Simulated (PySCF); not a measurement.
The vertical singlet excitations below were computed for one of the candidates. Theory: TDDFT PBE0/def2-SVPD, vertical, gas phase, core orbitals frozen in the response in PySCF. Geometries: GFN2-xTB, one conformer each.

```
state  λ (nm)       f
   S1   218.8   0.011
   S2   205.9  0.0020
   S3   181.3   0.201
   S4   174.9  0.0053
   S5   168.8  0.0068
   S6   164.2   0.011
```

Orbital energies (eV): HOMO-3 -9.69, HOMO-2 -8.88, HOMO-1 -8.62, HOMO -8.02, LUMO -1.04, LUMO+1 0.52, LUMO+2 0.74.

Question: Which candidate is it?
A. `N#C[C@H](F)OC1C=C1`
B. `N(/[H])=C/c1oc(F)cc1`
C. `COCC1=NC=NO1`
D. `N#CC/C(F)=C/C=O`
E. `O=C1OC[C@H](F)O1`

Answer: C. Its S1 lies at 5.67 eV; the nearest of the others has S1 at 6.34 eV. S1 is HOMO→LUMO (92%). Löwdin shares by element: HOMO oxygen 56% or more, carbon 18% or more, hydrogen 6% or more (atoms not listed hold the other 21%); LUMO nitrogen 31%, carbon 25% or more, oxygen 18% or more (atoms not listed hold the other 25%). At the same level the other candidates give, for their lowest levels:
- `N#CC/C(F)=C/C=O`: 347 nm (f 0.000); 208 nm (f 0.484); 185 nm (f 0.002); 184 nm (f 0.007); 181 nm (f 0.008); T1 3.02 eV; HOMO -7.98, LUMO -2.42 eV
- `O=C1OC[C@H](F)O1`: 173 nm (f 0.000); 148 nm (f 0.009); 147 nm (f 0.010); 140 nm (f 0.147); 138 nm (f 0.025); T1 6.66 eV; HOMO -9.27, LUMO 0.20 eV
- `N#C[C@H](F)OC1C=C1`: 196 nm (f 0.002); 178 nm (f 0.031); 166 nm (f 0.029); 166 nm (f 0.024); 163 nm (f 0.007); T1 4.60 eV; HOMO -8.70, LUMO -0.74 eV
- `[H]/N=C\c1ccc(F)o1`: 273 nm (f 0.002); 253 nm (f 0.377); 196 nm (f 0.007); 195 nm (f 0.001); 185 nm (f 0.001); T1 3.01 eV; HOMO -6.93, LUMO -1.58 eV

Shape of the structure used: `[CH3:1][O:2][CH2:3][c:4]1[n:5][cH:6][n:7][o:8]1`: C1–O2–C3–C4 73°, O2–C3–C4–N5 -60°.
Triplets come from the Tamm–Dancoff approximation.

Run times: 5 timed runs behind this (TDDFT PBE0/def2-SVPD; inputs of 10 to 14 atoms) took 20 to 55 s of wall time each (median 38 s), on one thread of various Arm Neoverse and Intel Xeon processors (where recorded). Some hosts were shared with other jobs.
